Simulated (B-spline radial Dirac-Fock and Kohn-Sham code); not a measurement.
# Run log: Po

ΔSCF core binding energies without Breit or QED terms, calculated with a radial atomic solver. Keys: rel is the Hamiltonian (dirac, or spin-free x2c and nr, where L3 and M5 stand for the whole 2p and 3d shells), method is hf or an exchange,correlation pair (spin-unpolarised, also for the hole states), nuc the nuclear model, radius_factor scales its radius, rmax is the box in bohr, h the logarithmic mesh step, order the B-spline order, points the quadrature points per cell, c_factor scales the speed of light, and damp, ndamp, maxit and tol steer the iteration. The run stops when the commutator error falls below 10·tol·max(1, Z/10), or the numerical noise floor, and the energy has settled to about 1e-8 Ha; the virial ratio is −V/T.

Input (task.json):

```json
{"items": [{"Z": 84, "q": 0, "cfg": [[1, 0, 2], [2, 0, 2], [2, 1, 6], [3, 0, 2], [3, 1, 6], [3, 2, 10], [4, 0, 2], [4, 1, 6], [4, 2, 10], [4, 3, 14], [5, 0, 2], [5, 1, 6], [5, 2, 10], [6, 0, 2], [6, 1, 4]], "A": 209, "rrms": 5.5628, "do": "settings", "holes": ["K", "L3", "M5"],
  "settings": [{"rel": "dirac", "method": "hf", "nuc": "fermi", "radius_factor": 1.0, "rmax": 45.0, "h": 0.3, "order": 8, "points": 10, "c_factor": 1.0, "maxit": 60, "damp": 0.0, "ndamp": 3, "tol": 1e-08}]}]}
```

Command: `python xray2_run.py task.json out`

Ground-state iterations:

```
iter   energy (Ha)        error
   1   -22229.64797886  2.34e+00
   2   -22230.42067876  2.05e-01
   3   -22230.57766937  1.73e-01
   4   -22230.67123768  1.45e-01
   5   -22230.74196736  1.18e-01
   6   -22230.88577374  8.84e-04
   7   -22230.88578457  1.73e-04
   8   -22230.88578520  5.26e-05
   9   -22230.88578524  6.15e-06
  10   -22230.88578524  5.16e-07
```

The ground state converged in 10 iterations, with total energy -22230.88579 Ha, virial ratio 1.85259 and highest orbital energy -8.22 eV. ΔSCF binding energies: K (1s) 93638.5 eV, L3 (2p3/2) 13859.8 eV, M5 (3d5/2) 2691.9 eV.
